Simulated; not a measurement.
**Nudged elastic band run: Cl3FH2OSi**

Input file:

```yaml
crystal:
  periodic: [false, false, false]
  atoms:
    - { symbol: Si, position_ang: [0.295898, 0.047403, -0.203234] }
    - { symbol: F, position_ang: [0.235392, -0.053842, 1.403813] }
    - { symbol: Cl, position_ang: [2.286887, 0.002648, -0.665225] }
    - { symbol: Cl, position_ang: [-0.474144, 1.795478, -0.877038] }
    - { symbol: Cl, position_ang: [-0.561967, -1.599582, -1.049648] }
    - { symbol: O, position_ang: [-2.45667, 0.030116, 0.931941] }
    - { symbol: H, position_ang: [-2.692215, -0.899817, 0.809108] }
    - { symbol: H, position_ang: [-2.08338, 0.047898, 1.824282] }
basis:
  gaussian: { orbitals: def2-SVP }
hamiltonian:
  xc: r2scan
neb:
  order_check: false
  images: 9
  f_tol: 0.03
  max_iterations: 3
  final_atoms:
    - { symbol: Si, position_ang: [-0.40031135, -0.18768024, -0.50107119] }
    - { symbol: F, position_ang: [-0.4331247, 1.08618545, 2.40882329] }
    - { symbol: Cl, position_ang: [1.48676669, -0.64502255, 0.09515837] }
    - { symbol: Cl, position_ang: [-0.52978307, 1.77962025, -0.98789457] }
    - { symbol: Cl, position_ang: [-0.90494979, -1.33613808, -2.12552338] }
    - { symbol: O, position_ang: [-1.48636065, -0.54942585, 0.70026644] }
    - { symbol: H, position_ang: [-2.15043216, -1.22241888, 0.4992361] }
    - { symbol: H, position_ang: [-1.03200396, 0.4451819, 2.08500396] }
  initial_path:
    images:
      - { positions_ang: [[0.295898, 0.047403, -0.203234], [0.235392, -0.053842, 1.403813], [2.286887, 0.002648, -0.665225], [-0.474144, 1.795478, -0.877038], [-0.561967, -1.599582, -1.049648], [-2.45667, 0.030116, 0.931941], [-2.692215, -0.899817, 0.809108], [-2.08338, 0.047898, 1.824282]] }
      - { positions_ang: [[0.23762684, 0.03801593, -0.16022369], [0.18235592, -0.0416258, 1.51335079], [2.2345847, 0.00255209, -0.66454738], [-0.57720578, 1.78318073, -0.84587885], [-0.64606172, -1.62810153, -0.98151501], [-2.34237749, 0.02384074, 0.86610848], [-2.63754018, -0.84667012, 0.65211635], [-1.90158129, 0.03910996, 1.79458831]] }
      - { positions_ang: [[0.17935569, 0.02862887, -0.11721337], [0.12931985, -0.0294096, 1.62288859], [2.1822824, 0.00245618, -0.66386977], [-0.68026755, 1.77088346, -0.8147197], [-0.73015644, -1.65662107, -0.91338201], [-2.22808498, 0.01756548, 0.80027595], [-2.58286537, -0.79352323, 0.4951247], [-1.71978259, 0.03032192, 1.76489462]] }
      - { positions_ang: [[0.12108453, 0.0192418, -0.07420306], [0.07628377, -0.0171934, 1.73242638], [2.1299801, 0.00236026, -0.66319215], [-0.78332933, 1.75858619, -0.78356055], [-0.81425116, -1.6851406, -0.84524902], [-2.11379247, 0.01129022, 0.73444343], [-2.52819055, -0.74037635, 0.33813305], [-1.53798388, 0.02153388, 1.73520093]] }
      - { positions_ang: [[0.06281337, 0.00985474, -0.03119275], [0.02324769, -0.00497721, 1.84196417], [2.07767781, 0.00226435, -0.66251453], [-0.88639111, 1.74628892, -0.7524014], [-0.89834589, -1.71366013, -0.77711603], [-1.99949997, 0.00501496, 0.6686109], [-2.47351573, -0.68722947, 0.1811414], [-1.35618518, 0.01274585, 1.70550724]] }
      - { positions_ang: [[0.00454222, 0.00046767, 0.01181757], [-0.02978839, 0.00723899, 1.95150197], [2.02537551, 0.00216844, -0.66183692], [-0.98945289, 1.73399165, -0.72124225], [-0.98244061, -1.74217967, -0.70898304], [-1.88520746, -0.0012603, 0.60277838], [-2.41884091, -0.63408259, 0.02414975], [-1.17438647, 0.00395781, 1.67581355]] }
      - { positions_ang: [[-0.0764285, -0.03716191, -0.09076018], [-0.11045565, 0.22302829, 2.04296623], [1.91765374, -0.12726976, -0.51043786], [-0.89751892, 1.74311737, -0.77457272], [-0.96694244, -1.66097135, -0.99229111], [-1.8054381, -0.11089341, 0.62227599], [-2.36515916, -0.75174985, 0.11916702], [-1.14590997, 0.09220263, 1.75765163]] }
      - { positions_ang: [[-0.15739921, -0.07479149, -0.19333793], [-0.19112291, 0.43881758, 2.13443049], [1.80993198, -0.25670796, -0.3590388], [-0.80558496, 1.75224309, -0.82790318], [-0.95144428, -1.57976303, -1.27559918], [-1.72566874, -0.22052652, 0.6417736], [-2.31147741, -0.8694171, 0.21418429], [-1.11743347, 0.18044744, 1.83948971]] }
      - { positions_ang: [[-0.23836993, -0.11242108, -0.29591569], [-0.27179018, 0.65460687, 2.22589476], [1.70221022, -0.38614616, -0.20763975], [-0.713651, 1.76136881, -0.88123364], [-0.93594612, -1.49855471, -1.55890724], [-1.64589938, -0.33015963, 0.66127121], [-2.25779566, -0.98708436, 0.30920156], [-1.08895697, 0.26869226, 1.92132779]] }
      - { positions_ang: [[-0.31934064, -0.15005066, -0.39849344], [-0.35245744, 0.87039616, 2.31735902], [1.59448845, -0.51558435, -0.05624069], [-0.62171703, 1.77049453, -0.93456411], [-0.92044795, -1.4173464, -1.84221531], [-1.56613001, -0.43979274, 0.68076882], [-2.20411391, -1.10475162, 0.40421883], [-1.06048047, 0.35693708, 2.00316587]] }
      - { positions_ang: [[-0.40031135, -0.18768024, -0.50107119], [-0.4331247, 1.08618545, 2.40882329], [1.48676669, -0.64502255, 0.09515837], [-0.52978307, 1.77962025, -0.98789457], [-0.90494979, -1.33613808, -2.12552338], [-1.48636065, -0.54942585, 0.70026644], [-2.15043216, -1.22241888, 0.4992361], [-1.03200396, 0.4451819, 2.08500396]] }
```

Run as:

```bash
$ dft run input.yaml --threads 4 --pin off --max-ram 5120MiB --backend cpu --events-out ev --progress --plain --runs-dir out
```

Output, in part (warnings, iteration lines):

```
NEB end point (image 0): max|allowed force component| = 1.598e-2 eV/Å (the criterion of neb.relax_end_points is 1.000e-2)
NEB end point (image 10): max|allowed force component| = 7.603e-3 eV/Å (the criterion of neb.relax_end_points is 1.000e-2)
NEB iter   1: max|band force component| = 4.173e0 eV/Å  barrier→ = 4.1324 eV  barrier← = 3.8533 eV  Δτ_max = 0.2000 Å  (317 SCF iters)
NEB iter   2: max|band force component| = 2.254e0 eV/Å  barrier→ = 2.0650 eV  barrier← = 1.7858 eV  Δτ_max = 0.1990 Å  (311 SCF iters)
NEB iter   3: max|band force component| = 3.049e0 eV/Å  barrier→ = 1.3197 eV  barrier← = 1.0405 eV  Δτ_max = 0.1006 Å  (295 SCF iters)
Error: NEB band did not converge after 3 iterations: max|band force component| = 3.05e0 eV/Å (threshold 3.0e-2); raise `neb.max_iterations` in a new run, which can start from the last band evaluated (`neb.initial_path`, with `crystal.atoms` and `neb.final_atoms` set to its first and last images), …
```

The run ended unconverged. The band didn't meet its force threshold, so its energies are provisional: the largest band force was still 3.05 eV/Å, and over the last iterations the top moved between 1.32 and 4.13 eV. The orbitals stay closed-shell, which can raise the energy where a bond breaks towards radicals; this wasn't checked here.

Final band (atoms are numbered from 1 in the order of the input):

```
image  path coordinate (Å)  energy (eV)  Si1–F2 (Å)  O6–H8 (Å)  Si1–O6 (Å)
    0                 0.00         0.00        1.61       0.97        2.98
    1                 0.38         0.08        1.62       0.95        2.63
    2                 0.76         0.21        1.64       0.94        2.37
    3                 1.14         0.43        1.66       0.92        2.15
    4                 1.52         0.84        1.71       0.97        1.96
    5                 1.88         1.25        1.84       1.15        1.93
    6                 2.36         1.32        2.01       1.27        1.83
    7                 2.87         1.07        2.32       1.41        1.76
    8                 3.39         0.63        2.68       1.55        1.70
    9                 3.90         0.34        3.00       1.68        1.67
   10                 4.42         0.28        3.18       1.76        1.66
```

Time of the run: 78 s on 4 threads of Arm Neoverse V2 (shared host), peak memory 0.2 GiB.
